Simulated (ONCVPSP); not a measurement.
# Plane-wave convergence, ONCV potential for Sr

| Item | Value |
| --- | --- |
| Element | Sr |
| Generator | ONCVPSP 4.0.1 |
| Type | optimised norm-conserving Vanderbilt (ONCV) |
| Functional | LDA (Perdew-Zunger) |
| Relativity | scalar-relativistic |
| Frozen core | [Kr] |
| Valence charge | 2 |
| Reference configuration | 5s2 |
| Partial waves | 5s: rc 3.75 bohr, ncon 4, nbas 8, qcut 1.6 1/bohr, 2 projectors, debl 0.8 Ha; p scattering state at 0.15 Ha: rc 4.00 bohr, ncon 4, nbas 8, qcut 1.7 1/bohr, 2 projectors, debl 0.4 Ha; d scattering state at 0.41 Ha: rc 4.10 bohr, ncon 4, nbas 9, qcut 2.8 1/bohr, 2 projectors, debl 0.7 Ha; f scattering state at 0.2 Ha: rc 4.15 bohr, ncon 4, nbas 7, qcut 2.4 1/bohr, 2 projectors, debl 4 Ha |
| Local potential | polynomial inside 3.05 bohr (lpopt 1, dvloc0 1 Ha) |
| Core correction | Teter function, fcfact 1.5, rcfact 1.65 |

In the p channel the program set the typed energies aside and used 0.050, 0.450 Ha. In the d channel the program set the typed energies aside and used -0.052, 0.648 Ha.

Problem. For each optimised wave give the share of its norm inside rc, the residual kinetic energy above qcut (Ha) and the cutoffs (Ha) for errors of 10, 1, 0.1 and 0.01 mHa per electron.

Solution.

```tsv
wave	norm inside rc	residual KE	10 mHa	1 mHa	0.1 mHa	0.01 mHa
5s	0.409	1.6e-03	0.6	1.7	9.7	12.4
s projector 2	0.174	5.9e-02	1.8	6.1	13.5	15.9
p projector 1	0.096	1.8e-04	0.3	0.6	1.8	8.0
p projector 2	0.361	1.3e-02	1.4	3.7	15.2	17.7
d projector 1	0.707	3.3e-04	2.7	3.7	8.6	18.3
d projector 2	0.354	8.3e-03	3.9	10.6	22.1	25.9
f projector 1	0.173	2.2e-04	1.0	2.2	4.0	10.3
f projector 2	0.201	9.2e-01	15.8	19.4	28.4	45.6
```

The occupied waves need 1.7 Ha and 9.7 Ha for 1 and 0.1 mHa. The cutoffs count occupied waves only; projector 2 of the f channel, the hardest unoccupied one, needs 19 Ha at the loose tolerance. Note: no bound ghost flagged; GHOST(+) flagged for s at 39.7 eV, f at 104.9 eV, f at 155.4 eV, f at 264.6 eV.

Cost: the ONCVPSP run behind this took 6 s on one thread (processor not recorded).
